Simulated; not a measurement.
CH$_{4}$BF$_{2}$Ga, SMILES `FB[CH2][GaH][F]`. The species carries charge 0 and has multiplicity 1.

Cartesian coordinates in Å:
```
F -0.009 2.180 0.899
B -0.747 1.174 0.439
C -0.280 -0.276 0.631
Ga 0.742 -0.866 -0.945
F 2.459 -1.066 -0.615
H -1.745 1.476 -0.159
H -1.127 -0.968 0.665
H 0.395 -0.422 1.478
H 0.313 -1.231 -2.394
```

(1) What are the harmonic wavenumbers in cm⁻¹ at PBE0-D4/def2-TZVP (finite differences of forces, unscaled)? (Estimate.)

(2) Is this a minimum?

(3) Give the ideal-gas thermochemistry at 298.15 K and 1 bar (rigid rotor, harmonic oscillator; point group C1, symmetry number 1).

Answers

(1) The program gave: 22, 70, 155, 195, 387, 454, 546, 598, 676, 759, 850, 945, 989, 1061, 1122, 1343, 1419, 2025, 2593, 3065, 3145.

(2) Yes, all 21 modes are real.

(3) Zero-point energy 134.1 kJ/mol; H(298) − E = 155.2 kJ/mol; entropy 365.7 J/(mol·K), of which translation 170.0, rotation 114.8, vibration 80.9; G(298) − E = 46.2 kJ/mol. Modes under 100 cm⁻¹ are hindered rotations or soft bends, so the harmonic entropy is rough.

Wall times of runs on this molecule (9 atoms): PBE0-D4/def2-TZVP relaxation, 65 s; PBE0-D4/def2-TZVP vibrational analysis, 84 s. They ran on 4 threads of Intel Xeon Platinum 8581C. The hosts were shared, and the program was a development build.
